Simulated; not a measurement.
The numbers below are computed, except where a source is named.
All-electron atom: Ra II in [Rn] 7s1 (the NIST ground configuration).

Level of theory: scalar-relativistic Kohn-Sham, SCAN, spin-unpolarised, spherical densities, finite nucleus; meta-GGA in the generalised Kohn-Sham scheme; Fermi nuclear charge, rms radius 5.7211 fm (a radial shooting solver on a logarithmic mesh with Libxc functionals).

Energy parts (Ry):
total: -49933.1493
kinetic: 57669.2055
electron-nucleus: -125493.5490
Hartree: 18766.4699
exchange-correlation: -875.2757

Orbitals (lengths in bohr, moments of r in powers of bohr; r(max) is where P^2 peaks; r(90%) holds 90 % of the orbital's charge):
orbital,occ.,eigenvalue (Ry),<1/r>,r(max),r(90%)
1s,2,-7661.731,113.5,0.008783,0.0268
2s,2,-1410.966,26.75,0.05162,0.0954
2p,6,-1189.135,22.83,0.04363,0.0922
3s,2,-351.4403,9.895,0.1457,0.232
3p,6,-288.8242,8.779,0.1474,0.241
3d,10,-230.4861,8.176,0.1205,0.227
4s,2,-87.11889,4.292,0.3259,0.491
4p,6,-66.54543,3.819,0.3460,0.532
4d,10,-44.44272,3.445,0.3501,0.569
4f,14,-20.64581,3.086,0.3084,0.605
5s,2,-18.50565,1.883,0.6894,1.04
5p,6,-12.37855,1.631,0.7655,1.18
5d,10,-5.59767,1.323,0.8780,1.46
6s,2,-3.05057,0.7734,1.520,2.41
6p,6,-1.67706,0.6160,1.826,3.01
7s,1,-0.55907,0.2841,3.968,6.29

The highest occupied level is 7s at -7.607 eV. For comparison, the ionisation energy in NIST's Atomic Spectra Database is 10.147 eV (measured). In exact Kohn-Sham theory the highest level is minus the ionisation energy, but local and semilocal functionals leave it too shallow, through self-interaction and a potential that decays too fast; potentials with the right tail come closer.

Beside tabulated values, note that spin-unpolarised runs miss the spin-polarisation part of the exchange energy of open shells, and scalar-relativistic runs lack spin-orbit coupling.

Timing: the calculation behind this took 0.63 s on one thread (processor not recorded).
